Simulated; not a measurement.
Neutral vanadium, 23 electrons, occupied as [Ne] 3s2 3p4 3d3 4s2 4p2 (not the ground configuration).

Calculated with a radial shooting solver on a logarithmic mesh with Libxc functionals: Dirac Kohn-Sham, LDA (Slater exchange, Perdew-Wang correlation), spin-unpolarised, spherical densities, point nucleus; open shells fill j = l - 1/2 first.

Energy parts (eV):
| part | energy |
|---|---|
| total | -25674.418 |
| kinetic | 25939.300 |
| electron-nucleus | -60889.250 |
| Hartree | 10427.397 |
| exchange-correlation | -1151.864 |

Orbitals (lengths in bohr, moments of r in powers of bohr; r(90%) holds 90 % of the orbital's charge):
orbital  occ.  eigenvalue (eV)  r(90%)  small-component weight
1s1/2       2        -5373.966   0.119                6.78e-03
2s1/2       2        -621.2634   0.479                1.20e-03
2p1/2       2        -528.1929   0.448                1.18e-03
2p3/2       4        -521.0819   0.452                1.17e-03
3s1/2       2         -85.5224    1.38                2.67e-04
3p1/2       2         -59.7189    1.48                2.38e-04
3p3/2       2         -58.8029    1.49                2.35e-04
3d3/2       3         -18.5225    1.87                1.60e-04
3d5/2       0         -18.4279    1.88                1.60e-04
4s1/2       2          -8.5298    4.12                4.15e-05
4p1/2       2          -3.7946    5.29                2.71e-05
4p3/2       0          -3.7211    5.34                2.66e-05
5s1/2       0          -0.3723    13.9                4.79e-06

The highest occupied level is 4p1/2 at -3.795 eV. The configuration is held as typed, so some empty levels lie below it. Summed over all electrons, <r^2> = 57.50 bohr^2, which gives a Langevin (diamagnetic) susceptibility term of -45.5 x 10^-6 cm^3/mol.

Time and hardware: the calculation behind this took 0.16 s on one thread (processor not recorded).
